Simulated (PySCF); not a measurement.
Isomers of C6H9FSSi.

All values: PBE0/pcSseg-1 (PySCF) at GFN2-xTB geometries, gas phase, one conformer each.

Question: Rank by the lowest IAO charge on any atom, lowest value first.
A. `[CH3:1][C:2]#[C:3]/[C:4]([CH3:5])=[C:6](/[F:7])[SiH2:8][SH:9]` with C4–C6–Si8–S9 -54°, C6–Si8–S9–H -50°
B. `[CH2:1]=[CH:2][C@@H:3]1[CH2:4][Si@H:5]([F:6])[CH2:7][C:8]1=[S:9]` with C1–C2–C3–C4 21°, C2–C3–C4–Si5 -92°, C3–C4–Si5–F6 108°, C4–Si5–C7–C8 -16°, Si5–C7–C8–S9 -143°
C. `[CH3:1][C:2]#[C:3][C@:4]1([F:5])[CH2:6][S:7][CH2:8][SiH2:9]1` with C3–C4–C6–S7 -83°, C4–C6–S7–C8 -51°, C6–S7–C8–Si9 40°, S7–C8–Si9–C4 -21°
D. `[CH:1]#[C:2][C@@H:3]1[CH2:4][S:5][CH2:6][C@@H:7]([F:8])[SiH2:9]1` with C2–C3–C4–S5 170°, C3–C4–S5–C6 72°, C4–S5–C6–C7 -65°, S5–C6–C7–F8 -67°
E. `[CH3:1][S:2][C:3]1=[CH:4][CH:5]=[C:6]([CH2:7][F:8])[SiH2:9]1` with C1–S2–C3–C4 180°, C5–C6–C7–F8 -176°
F. `[CH:1]#[C:2][C@@:3]1([F:4])[CH2:5][S:6][SiH2:7][C@@H:8]1[CH3:9]` with C2–C3–C5–S6 168°, C3–C5–S6–Si7 -15°, C5–S6–Si7–C8 -11°, S6–Si7–C8–C9 157°

Answer: C (-0.635 e), B (-0.589 e), E (-0.508 e), A (-0.436 e), F (-0.418 e), D (-0.391 e).

Question: Rank by the highest Hirshfeld charge on any atom, highest value first.
A. `[CH3:1][C:2]#[C:3]/[C:4]([CH3:5])=[C:6](\[F:7])[SiH2:8][SH:9]` with C4–C6–Si8–S9 -59°, C6–Si8–S9–H -47°
B. `[CH2:1]=[CH:2][C@@H:3]1[CH2:4][Si@H:5]([F:6])[CH2:7][C:8]1=[S:9]` with C1–C2–C3–C4 21°, C2–C3–C4–Si5 -92°, C3–C4–Si5–F6 108°, C4–Si5–C7–C8 -16°, Si5–C7–C8–S9 -143°
C. `[CH:1]#[C:2][C@@H:3]1[CH2:4][S:5][CH2:6][C@@H:7]([F:8])[SiH2:9]1` with C2–C3–C4–S5 170°, C3–C4–S5–C6 72°, C4–S5–C6–C7 -65°, S5–C6–C7–F8 -67°

Answer: B (+0.461 e), C (+0.342 e), A (+0.320 e).

Question: Rank by the highest IAO charge on any atom, highest value first.
A. `[CH3:1][C:2]#[C:3]/[C:4]([CH3:5])=[C:6](\[F:7])[SiH2:8][SH:9]` with C4–C6–Si8–S9 -59°, C6–Si8–S9–H -47°
B. `[CH3:1][S:2][C:3]1=[CH:4][CH:5]=[C:6]([CH2:7][F:8])[SiH2:9]1` with C1–S2–C3–C4 180°, C5–C6–C7–F8 -176°
C. `[CH:1]#[C:2][C@@H:3]1[CH2:4][S:5][CH2:6][C@H:7]([F:8])[SiH2:9]1` with C2–C3–C4–S5 174°, C3–C4–S5–C6 71°, C4–S5–C6–C7 -71°, S5–C6–C7–F8 -175°
D. `[CH2:1]=[CH:2][C@@H:3]1[CH2:4][Si@H:5]([F:6])[CH2:7][C:8]1=[S:9]` with C1–C2–C3–C4 21°, C2–C3–C4–Si5 -92°, C3–C4–Si5–F6 108°, C4–Si5–C7–C8 -16°, Si5–C7–C8–S9 -143°

Answer: D (+1.205 e), C (+0.761 e), B (+0.736 e), A (+0.682 e).

All values together:

```
                       SMILES  μ (D)  HOMO (eV)  LUMO (eV)  lowest IAO charge (e)  highest IAO charge (e)  lowest Hirshfeld charge (e)  highest Hirshfeld charge (e)
       CC#C/C(C)=C(/F)[SiH2]S   1.72      -6.65      -1.11             -0.436 (C)             +0.692 (Si)                   -0.139 (S)                   +0.313 (Si)
 C#C[C@@H]1CSC[C@H](F)[SiH2]1   1.15      -6.89       0.22             -0.394 (C)             +0.761 (Si)                   -0.125 (F)                   +0.342 (Si)
       CC#C/C(C)=C(\F)[SiH2]S   2.04      -6.66      -1.21             -0.436 (C)             +0.682 (Si)                   -0.137 (S)                   +0.320 (Si)
         CSC1=CC=C(CF)[SiH2]1   0.29      -5.66      -1.57             -0.508 (C)             +0.736 (Si)                   -0.121 (F)                   +0.326 (Si)
    C=C[C@@H]1C[Si@H](F)CC1=S   1.64      -6.36      -2.16             -0.589 (C)             +1.205 (Si)                   -0.202 (F)                   +0.461 (Si)
C#C[C@@H]1CSC[C@@H](F)[SiH2]1   2.43      -6.68       0.37             -0.391 (C)             +0.760 (Si)                   -0.125 (C)                   +0.342 (Si)
       CC#C[C@]1(F)CSC[SiH2]1   1.55      -6.49      -0.17             -0.635 (C)             +0.763 (Si)                   -0.168 (C)                   +0.341 (Si)
 C#C[C@@]1(F)CS[SiH2][C@@H]1C   2.77      -6.86      -0.08             -0.418 (C)             +0.690 (Si)                   -0.124 (C)                   +0.314 (Si)
```

Conformers: `[CH3:1][C:2]#[C:3]/[C:4]([CH3:5])=[C:6](/[F:7])[SiH2:8][SH:9]` with C4–C6–Si8–S9 -54°, C6–Si8–S9–H -50°; `[CH:1]#[C:2][C@@H:3]1[CH2:4][S:5][CH2:6][C@H:7]([F:8])[SiH2:9]1` with C2–C3–C4–S5 174°, C3–C4–S5–C6 71°, C4–S5–C6–C7 -71°, S5–C6–C7–F8 -175°; `[CH3:1][C:2]#[C:3]/[C:4]([CH3:5])=[C:6](\[F:7])[SiH2:8][SH:9]` with C4–C6–Si8–S9 -59°, C6–Si8–S9–H -47°; `[CH3:1][S:2][C:3]1=[CH:4][CH:5]=[C:6]([CH2:7][F:8])[SiH2:9]1` with C1–S2–C3–C4 180°, C5–C6–C7–F8 -176°; `[CH2:1]=[CH:2][C@@H:3]1[CH2:4][Si@H:5]([F:6])[CH2:7][C:8]1=[S:9]` with C1–C2–C3–C4 21°, C2–C3–C4–Si5 -92°, C3–C4–Si5–F6 108°, C4–Si5–C7–C8 -16°, Si5–C7–C8–S9 -143°; `[CH:1]#[C:2][C@@H:3]1[CH2:4][S:5][CH2:6][C@@H:7]([F:8])[SiH2:9]1` with C2–C3–C4–S5 170°, C3–C4–S5–C6 72°, C4–S5–C6–C7 -65°, S5–C6–C7–F8 -67°; `[CH3:1][C:2]#[C:3][C@:4]1([F:5])[CH2:6][S:7][CH2:8][SiH2:9]1` with C3–C4–C6–S7 -83°, C4–C6–S7–C8 -51°, C6–S7–C8–Si9 40°, S7–C8–Si9–C4 -21°; `[CH:1]#[C:2][C@@:3]1([F:4])[CH2:5][S:6][SiH2:7][C@@H:8]1[CH3:9]` with C2–C3–C5–S6 168°, C3–C5–S6–Si7 -15°, C5–S6–Si7–C8 -11°, S6–Si7–C8–C9 157°.

Time and hardware: 8 timed runs behind this (PBE0/pcSseg-1 NMR shielding; inputs of 18 atoms) took 70 s to 2 min of wall time each (median 88 s), on one thread of Arm Neoverse N1 or Intel Xeon at 2.5 GHz. The hosts were shared with other jobs, which can slow a run.
